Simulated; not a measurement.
Reactions of `B[SiH2]CB[SiH3]`.

Calculated with an electronic-structure code (gas phase, PBE0-D4/def2-TZVP geometries, no zero-point term in ΔE). CBS: MP2 limit from def2 TZ/QZ plus the TZ coupled-cluster correction, frozen cores. This one scheme is used for every species, atoms too. DFT in def2-TZVPP. No spin–orbit coupling; open shells (•) take unrestricted orbitals. Spin–orbit coupling would lower the free atoms: a little for B, C, Si. Elements past krypton have def2 core potentials. Bonds to In are less sure, by a few kJ/mol each and by 10 to 20 or more in all where they break to atoms, as the def2 sets lack core-valence functions. One conformer a species, not always the lowest. Close contacts that the SMILES don't draw, and that count in the energies: H···B 1.28 Å in `B[SiH2]CB[SiH3]`.

| reaction | PBE-D4 (kJ/mol) | r2SCAN-D4 (kJ/mol) | MP2/CBS(def2) (kJ/mol) | HF/CBS(def2) (kJ/mol) | CCSD(T)/CBS(def2) (kJ/mol) |
| --- | --- | --- | --- | --- | --- |
| `B[SiH2]CB[SiH3]` + H₂O → `OB[SiH3]` + `B[SiH2]C` | -26 | -46 | -47 | -189 | -64 |
| `B[SiH2]CB[SiH3]` + `[SiH3][CH2][InH2]` → `[SiH3]B[CH2][InH2]` + `B[SiH2]C[SiH3]` | 40 | 26 | 10 | -60 | -1 |
| `B[SiH2]CB[SiH3]` + `[SiH3][SiH3]` → `B[SiH2][SiH2][SiH3]` + `CB[SiH3]` | 71 | 61 | 63 | -50 | 44 |
| `B[SiH2]CB[SiH3]` + `OCO` → `OCOB[SiH3]` + `B[SiH2]C` | -20 | -41 | -47 | -174 | -64 |
| `B[SiH2]CB[SiH3]` + `CO[SiH3]` → `[SiH3]B[SiH3]` + `B[SiH2]COC` | 287 | 287 | 298 | 167 | 267 |
| `B[SiH2]CB[SiH3]` + `CN[SiH3]` → `CNB[SiH3]` + `B[SiH2]C[SiH3]` | -17 | -28 | -36 | -142 | -52 |
| `B[SiH2]CB[SiH3]` → `B[SiH](C)B[SiH3]` | 106 | 95 | 97 | -17 | 76 |
| `B[SiH2]CB[SiH3]` → 2 B• + C• + 10 H• + 2 Si• | 5007 | 5009 | 4957 | 3795 | 4944 |
| `B[SiH2]CB[SiH3]` + `O[SiH2]F` → `B[SiH2]O[SiH2]F` + `CB[SiH3]` | 15 | -13 | -23 | -174 | -39 |

Largest T1 diagnostic: 0.015, for `B[SiH](C)B[SiH3]`.

Wall-clock times of runs on species here (3 to 15 atoms): PBE-D4/def2-TZVPP single point (20 runs), 0.25 to 4.6 s each; r2SCAN-D4/def2-TZVPP single point (20 runs), 0.45 to 8.5 s each; PBE0-D4/def2-TZVP relaxation (20 runs), 0.8 to 96 s each; PBE0-D4/def2-TZVP vibrational analysis (14 runs), 0.8 s to 4.7 min each. They ran on 2 to 4 threads of various AMD EPYC, Arm Neoverse and Intel Xeon processors (where recorded). Some hosts were shared, so the times are rough. The program was a development build.
